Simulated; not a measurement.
Barrier from R1 to the saddle point P1, each structure at its B3LYP-D3(BJ)/def2-TZVP stationary point, reached from a drawn start; harmonic modes at that level show the others as minima.
R1, F2H2 (SMILES F.F) (charge 0, multiplicity 1):
```xyz
4

F      0.00000    -0.24036    -1.65296
H      0.00000    -0.36527    -0.72957
F      0.00000    -0.14274     1.06189
H      0.00000     0.74837     1.32044
```
P1, F2H2, a first-order saddle point (one imaginary mode, 200i cm⁻¹) (charge 0, multiplicity 1, Z-matrix in Å and degrees):
```
F
H 1 0.9293
F 2 2.2031 1 109.07
H 3 0.9293 2 70.93 1 0.00
```

P less R. No zero-point or thermal terms. One arrangement of each flexible species, with no search for the lowest. No counterpoise correction. No path was followed down from the saddle.

Correlated levels freeze the cores.

Programs: an electronic-structure code with Gaussian orbitals. Each number belongs to the level named beside it.

Total energies in hartree:

```json
[
 {"structure": "R1", "PBE/def2-TZVPPD": "-200.800854", "PBE0/def2-TZVPPD": "-200.799820", "CCSD(T)/aug-cc-pVQZ": "-200.762146"},
 {"structure": "P1", "PBE/def2-TZVPPD": "-200.799031", "PBE0/def2-TZVPPD": "-200.797952", "CCSD(T)/aug-cc-pVQZ": "-200.760452"}
]
```

**Question.** Work out the barrier height at each level in meV (1 hartree = 27211.38625 meV), and say how far PBE/def2-TZVPPD lies from CCSD(T)/aug-cc-pVQZ.

**Answer.** 
- PBE/def2-TZVPPD: (-200.799031) − (-200.800854) = 0.001823 hartree = 49.6 meV
- PBE0/def2-TZVPPD: (-200.797952) − (-200.799820) = 0.001868 hartree = 50.8 meV
- CCSD(T)/aug-cc-pVQZ: (-200.760452) − (-200.762146) = 0.001694 hartree = 46.1 meV
PBE/def2-TZVPPD less CCSD(T)/aug-cc-pVQZ: 3.5 meV. CCSD(T)/aug-cc-pVQZ is the level counted from, the highest shown, and no exact or measured value.
